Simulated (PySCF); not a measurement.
Finite-field polarisability of Bi⁺ (bismuth, charge +1)

[Xe] 4f14 5d10 6s2 6p2, high-spin 3P determinant. Computed with PySCF 2.14 in x2c-TZVPPall with one added diffuse shell each of s, p, d, f type (12s8p7d4f, 99 functions), with the spin-free X2C one-electron Hamiltonian (Gaussian nucleus). Frozen: [Xe] 4f14 5d10. Energy changes in a uniform field (μhartree):

| axis | F (au) | HF | MP2 | CCSD | CCSD(T) |
| --- | --- | --- | --- | --- | --- |
| x | 0.0029 | -100.903 | -101.069 | -101.168 | -101.235 |
| x | 0.0058 | -403.720 | -404.388 | -404.780 | -405.050 |
| y | 0.0026 | -97.973 | -98.204 | -98.410 | -98.479 |
| y | 0.0052 | -392.147 | -393.073 | -393.897 | -394.174 |

By symmetry the remaining axis equals y.

(1) Derive α along x at CCSD(T) from the two fields.

(2) And the mean polarisability at each level?

Spin-orbit coupling is strong in this species (close to jj coupling), so the high-spin LS determinant is a model state, not a physical level.

## Answers

(1) With ΔE = −αF²/2 − γF⁴/24, α = −(16 ΔE(F) − ΔE(2F))/(6F²) = 24.07 bohr³.

(2) The components xx, yy, zz at CCSD(T) are 24.07, 29.13, 29.13, the third axis being equal by symmetry to one of the two computed. Means: HF 27.32, MP2 27.38, CCSD 27.42, CCSD(T) 27.44 bohr³.
